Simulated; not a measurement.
Neutral flerovium, 114 electrons, occupied as [Rn] 5f14 6d10 7p2 6f2 (a chosen configuration; the ground configuration is not known).

Method: scalar-relativistic Kohn-Sham, revPBE, spin-polarised, spherical densities, finite nucleus; open shells are filled with parallel spins first (spin-orbit coupling, left out, can overturn this in heavy ions); Fermi nuclear charge, rms radius 6.1 fm (estimated from 0.836 A^(1/3) + 0.57 fm); computed with a radial shooting solver on a logarithmic mesh with Libxc functionals.

Energy parts (eV):
part                       energy
total                 -1339624.17
kinetic                1802168.37
electron-nucleus      -3594640.53
Hartree                 472086.15
exchange-correlation    -19238.16

Orbitals (lengths in bohr, moments of r in powers of bohr):
orbital,occ.,eigenvalue (eV),<r>
1s up,1,-201845.2,0.009468
1s down,1,-201845.2,0.009468
2s up,1,-41477.05,0.03979
2s down,1,-41477.05,0.03979
2p up,3,-30745.39,0.04059
2p down,3,-30745.38,0.04059
3s up,1,-11177.15,0.1042
3s down,1,-11177.14,0.1042
3p up,3,-8321.998,0.1145
3p down,3,-8321.986,0.1145
3d up,5,-6653.714,0.1059
3d down,5,-6653.704,0.1059
4s up,1,-3232.532,0.2221
4s down,1,-3232.517,0.2221
4p up,3,-2309.614,0.2511
4p down,3,-2309.599,0.2510
4d up,5,-1675.432,0.2595
4d down,5,-1675.416,0.2595
4f up,7,-1095.728,0.2458
4f down,7,-1095.712,0.2458
5s up,1,-864.4443,0.4371
5s down,1,-864.4150,0.4371
5p up,3,-556.0871,0.5083
5p down,3,-556.0605,0.5083
5d up,5,-323.5599,0.5718
5d down,5,-323.5250,0.5718
5f up,7,-111.9113,0.6723
5f down,7,-111.8628,0.6722
6s up,1,-175.7907,0.8827
6s down,1,-175.7144,0.8827
6p up,3,-90.8887,1.103
6p down,3,-90.8168,1.102
6d up,5,-30.0034,1.509
6d down,5,-29.6007,1.490
6f up,2,-0.6100,9.327
7s up,0,-27.0967,2.065
7s down,0,-25.9078,2.039
7p up,2,-12.1108,2.874
7p down,0,-10.4276,2.879
7d up,0,-2.8314,5.285

The highest occupied level is 6f up at -0.610 eV. The configuration is held as typed, so some empty levels lie below it. Spin moment in Bohr magnetons: 4. The electron density at the nucleus is 4.891e+07 e/bohr^3 (large components only). Summed over all electrons, <r^2> = 274.2 bohr^2, which gives a Langevin (diamagnetic) susceptibility term of -217 x 10^-6 cm^3/mol.

Time and hardware: the calculation behind this needed 0.58 s (wall time) on one thread (processor not recorded).
